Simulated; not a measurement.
Values are calculated unless marked as measured or tabulated.
Q: The mean radii <r> (bohr) of the occupied orbitals of an atom or ion are listed with their occupations. Code: a radial shooting solver on a logarithmic mesh with Libxc functionals. Model: Dirac Kohn-Sham, PW91, spin-unpolarised, spherical densities, finite nucleus; Fermi nuclear charge, rms radius of each element as measured or else 0.836 A^(1/3) + 0.57 fm.

orbital  occ.       <r>
1s1/2       2  0.009320
2s1/2       2   0.03817
2p1/2       2   0.02927
2p3/2       4   0.04324
3s1/2       2    0.1017
3p1/2       2   0.09356
3p3/2       4    0.1185
3d3/2       4    0.1008
3d5/2       6    0.1074
4s1/2       2    0.2183
4p1/2       2    0.2133
4p3/2       4    0.2583
4d3/2       4    0.2494
4d5/2       6    0.2611
4f5/2       6    0.2401
4f7/2       8    0.2455
5s1/2       2    0.4301
5p1/2       2    0.4353
5p3/2       4    0.5223
5d3/2       4    0.5488
5d5/2       6    0.5740
6s1/2       2    0.8650
6p1/2       2    0.9146
5f5/2       6    0.6501
5f7/2       8    0.6654
6p3/2       4     1.137
6d3/2       4     1.425
6d5/2       6     1.531
7s1/2       2     2.088
7p1/2       2     2.557
7p3/2       1     3.845

Name the element and its charge. Open shells, if any, fill j = l - 1/2 first.

A: Z = 115, moscovium, charge 0: Mc in [Rn] 5f14 6d10 7s2 7p3. The 1s radius gives Z: for a bare nucleus <r> = (2 gamma + 1)/(2Z) with gamma = sqrt(1 - (Z/c)^2), 0.009077 bohr for Z = 115, and screening makes it slightly larger (0.009320 here). The occupations add up to 115, and the charge is Z minus that.

The calculation behind this took 0.23 s on one thread (processor not recorded).
